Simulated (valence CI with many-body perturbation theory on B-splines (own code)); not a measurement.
The numbers below are computed, except where a source is named.
# Level structure of At³⁶⁺

Level of theory: valence CI with perturbative core correlation (CI+MBPT): three valence electrons over a frozen Dirac-Fock core [Kr] 4d10, a basis of 8 s, 8 p, 9 d, 9 f, 6 g, 3 h, 2 i functions for each j, with the one-electron correlation potential Σ1 (screened to all orders), the two-electron term Σ2, the three-electron term Σ3, Breit, model QED; selected single and double excitations, second order for the rest (own B-spline code, finite nucleus).

The last digits are not significant, and no measured levels were compared; by estimate large intervals hold to a few tenths of a per cent, small ones and those within an open d or f shell to about a per cent. Core correlation moves these levels by up to 7500 cm⁻¹, and in measured spectra 5 to 20 % of such shifts remained as error; rates that hang on mixing are uncertain with them. The list stops below the first excitations out of the core. Only levels of the ground parity were solved; by the run's estimate the other parity begins above the list, which can be wrong where configurations are misplaced.

Levels 1 to 41 of 41, with energies above the lowest level, (4f5/2^3) J=9/2. "Leading %" is the weight of the configuration and term that name the level; weights of strongly mixed levels are sums over their largest components and can fall short. In the jj column 3d3/2^4 stands for four electrons in 3d with j = 3/2.

```
No.  Configuration  Term     J  E (eV)  Leading %      g             Leading jj
  1            4f3   4I°   9/2   0.000         70  0.788         4f5/2^3 (93 %)
  2            4f3   4F°   3/2   6.026         44  0.740         4f5/2^3 (93 %)
  3            4f3   4I°  11/2   7.381         91  0.972   4f5/2^2 4f7/2 (97 %)
  4            4f3   4G°   5/2   9.496         48  0.783         4f5/2^3 (85 %)
  5            4f3   2G°   9/2  10.935         35  1.003   4f5/2^2 4f7/2 (92 %)
  6            4f3   4I°  13/2  11.887         65  1.048   4f5/2^2 4f7/2 (72 %)
  7            4f3   4F°   5/2  12.924         62  0.944   4f5/2^2 4f7/2 (95 %)
  8            4f3   4S°   3/2  13.094         45  1.380   4f5/2^2 4f7/2 (96 %)
  9            4f3   2G°   7/2  13.252         52  1.013   4f5/2^2 4f7/2 (97 %)
 10            4f3   2K°  15/2  14.931         42  1.084   4f5/2^2 4f7/2 (73 %)
 11            4f3   4G°   7/2  15.549         66  1.056   4f5/2^2 4f7/2 (91 %)
 12            4f3   2H°  11/2  17.776         44  1.076   4f5/2^2 4f7/2 (80 %)
 13            4f3   4D°   1/2  17.867         55  0.296   4f5/2^2 4f7/2 (97 %)
 14            4f3   4D°   3/2  17.969         42  1.085   4f5/2^2 4f7/2 (83 %)
 15            4f3   4D°   5/2  18.248         41  1.142   4f5/2^2 4f7/2 (91 %)
 16            4f3   2K°  13/2  18.402         60  0.997   4f5/2 4f7/2^2 (75 %)
 17            4f3   4F°   9/2  18.489         39  1.145   4f5/2^2 4f7/2 (52 %)
 18            4f3   4G°   9/2  20.993         46  1.075   4f5/2 4f7/2^2 (84 %)
 19            4f3   2L°  15/2  21.392         52  1.058   4f5/2 4f7/2^2 (53 %)
 20            4f3   2G°   7/2  21.435         45  1.047   4f5/2 4f7/2^2 (96 %)
 21            4f3   2H°  11/2  22.070         75  1.056   4f5/2 4f7/2^2 (74 %)
 22            4f3   2D°   3/2  22.781         35  1.219   4f5/2 4f7/2^2 (87 %)
 23            4f3   2D°   5/2  24.299         74  1.182   4f5/2 4f7/2^2 (94 %)
 24            4f3   2H°   9/2  25.293         57  1.036   4f5/2 4f7/2^2 (75 %)
 25            4f3   4G°  11/2  25.592         50  1.120   4f5/2 4f7/2^2 (90 %)
 26            4f3   2P°   1/2  25.969         55  0.358   4f5/2 4f7/2^2 (97 %)
 27            4f3   4D°   7/2  26.055         82  1.358   4f5/2 4f7/2^2 (58 %)
 28            4f3   2I°  13/2  26.834         90  1.059   4f5/2 4f7/2^2 (97 %)
 29            4f3   2D°   3/2  27.533         47  1.013   4f5/2 4f7/2^2 (91 %)
 30            4f3   2L°  17/2  27.560        100  1.054  4f5/2 4f7/2^2 (100 %)
 31            4f3   2F°   5/2  29.043         51  1.007   4f5/2 4f7/2^2 (96 %)
 32            4f3   2K°  15/2  29.724         56  1.052         4f7/2^3 (76 %)
 33            4f3   2G°   9/2  30.239         60  1.118         4f7/2^3 (77 %)
 34            4f3   2F°   7/2  33.673         70  1.074   4f5/2^2 4f7/2 (48 %)
 35            4f3   2D°   3/2  33.855         48  1.069         4f7/2^3 (93 %)
 36            4f3   2G°   7/2  33.921         56  1.026   4f5/2 4f7/2^2 (86 %)
 37            4f3   2H°  11/2  34.084         57  1.096         4f7/2^3 (86 %)
 38            4f3   2G°   9/2  34.536         77  1.074   4f5/2 4f7/2^2 (74 %)
 39            4f3   2D°   5/2  36.517         60  1.125         4f7/2^3 (71 %)
 40            4f3   2F°   7/2  46.428         75  1.109         4f7/2^3 (71 %)
 41            4f3   2F°   5/2  46.578         96  0.869   4f5/2 4f7/2^2 (74 %)
```

Where two levels of one J and parity lie close, their mixing, g and order are uncertain.

The ionisation energy to 4f2 3H_4 of the next ion comes out as 1501.5 eV (NIST: 1510 ± 70 eV (theoretical)). All 41 levels together are meant to be complete up to 211.411 eV.

Timing: a run of the calculation behind this took 1.8 min (wall time) on one thread of Arm Neoverse V1. The host was shared, so the time is rough.
